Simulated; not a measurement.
Basis-set extrapolation for `CO[Si](C)(O)Cl` (PBE0-D4/def2-TZVP geometry, frozen core). Multiplicity 1, RHF reference.

```
                      def2-TZVPP   def2-QZVPP
                 HF  -978.270374  -978.303741
    MP2 correlation    -1.132638    -1.223776
CCSD(T) correlation    -1.226909      not run
```

Energies in hartree. Use E(X) = E(∞) + A·exp(−7.88·√X) for Hartree–Fock and E(X) = E(∞) + B·X^(−2.97) for correlation, with X = 3 and 4, and add CCSD(T) minus MP2 of the smaller set to the MP2 limit.

Task: What is the CCSD(T) energy at the basis-set limit?

Result: HF limit: -978.303741 + (-0.033367) × 0.13774 = -978.30834. MP2 limit: -1.223776 + (-0.091138) × 0.74074 = -1.29129. Higher-order term: -1.226909 − (-1.132638) = -0.09427. Total: -979.69390 hartree, 516.2 kJ/mol below CCSD(T)/def2-TZVPP.

Wall time of a run on this molecule: PBE0-D4/def2-TZVP relaxation, 97 s. It ran on one NVIDIA H100 GPU, with 2 threads of AMD EPYC 7R13. Shared host and GPU; development build.
